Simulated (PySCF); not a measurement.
Fine-structure interval of Ds(65+) by level of theory

Ds(65+) [Kr] 4d9 [4d3/2^4 4d5/2^5, M_J = 5/2] → Ds(65+) [Kr] 4d9 [4d3/2^3 4d5/2^6, M_J = 3/2], as a difference of total energies. Calculation: PySCF 2.14, in an uncontracted even-tempered set (15 s from 12 bohr⁻², ratio 2.8; 14 p from 16 bohr⁻², ratio 2.8; 9 d from 16 bohr⁻², ratio 2.8; 3 f from 67 bohr⁻², ratio 3); the two-component X2C-1e Hamiltonian. Correlated levels: [Ar] 3d10 frozen; the 86 highest virtual spinors dropped. "Screened" scales the spin-orbit matrix elements by Boettger's factors to mimic the two-electron term; Breit and QED terms are absent.

```tsv
method	fine-structure interval (cm⁻¹)
GHF (screened spin-orbit)	1157000
GMP2 (screened spin-orbit)	1157800
GHF (bare spin-orbit)	1275500
```
